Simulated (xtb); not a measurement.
Someone meant to run GFN2-xTB (xtb) on C2H5Zn (SMILES C[CH2][Zn]), doublet, at a GFN2-xTB geometry (such geometries of metal compounds can be far from the true shape) (the spin is typed, not shown lowest).

xtb was given this input:
```
$ xtb mol.xyz --gfn 2 --chrg 0 --uhf 1 --json

# file mol.xyz
8

Zn    0.44032735    0.70016093    0.50050119
Cc    -0.02634732   -1.21256902   -0.53898933
C    -1.41647195   -1.15377456   -1.13236481
H     0.05574648   -2.01250868    0.19634804
H     0.72754669   -1.35642125   -1.31249709
H    -1.50226420   -0.34818435   -1.86207090
H    -2.17096995   -1.00124970   -0.36017584
H    -1.66296377   -2.08840244   -1.64851511
```

What the program printed (banner, timings and long lists left out):

```
########################################################################
[ERROR] Program stopped due to fatal error
-2- reading geometry input 'mol.xyz' failed
-1- Error: Cannot map symbol to atomic number
 --> mol.xyz:4:1-2
  |
4 | Cc    -0.02634732   -1.21256902   -0.53898933
  | ^^ unknown element
  |
########################################################################
```

### Question
Find the mistake and give the fix.

### Answer
The element symbol of atom 2 was typed as Cc. The program stops before any SCF cycle: `-1- Error: Cannot map symbol to atomic number`. Mend: type C.
```diff
-Cc    -0.02634732   -1.21256902   -0.53898933
+C     -0.02634732    -1.21256902    -0.53898933
```
The mended run converges to -7.30801 Eh.
